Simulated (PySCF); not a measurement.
Gas-phase reaction: 4 CH2FCF3 + C4H8 (1-butene) = 4 C2HF3 + 4 CH3F

Computed with PySCF (xtb for GFN2) and rigid-rotor harmonic-oscillator thermochemistry at 1 bar. † marks an energy on the PBE0/def2-TZVP geometry and frequencies; other levels use their own. MP2 freezes the core. 6-31G* has spherical d functions here. All species are closed-shell singlets. B3LYP is the form with VWN-RPA correlation. MP2 isn't extrapolated to the basis-set limit.

```
level               ΔH°(298 K), kJ
------------------  --------------
B3LYP/6-31G*                   699
GFN2-xTB                (withheld)
MP2/def2-TZVPP†         (withheld)
PBE/def2-SVP                   698
PBE/def2-TZVP†          (withheld)
PBE0/def2-QZVP†         (withheld)
PBE0/def2-SVP†                 768
PBE0/def2-TZVP                 688
LDA/def2-TZVP†                 768
ωB97X-V/def2-TZVP†             727
```

Question: Complete the blanks.

Answer: 
- GFN2-xTB, ΔH°(298 K), kJ: 429
- MP2/def2-TZVPP†, ΔH°(298 K), kJ: 740
- PBE/def2-TZVP†, ΔH°(298 K), kJ: 618
- PBE0/def2-QZVP†, ΔH°(298 K), kJ: 676
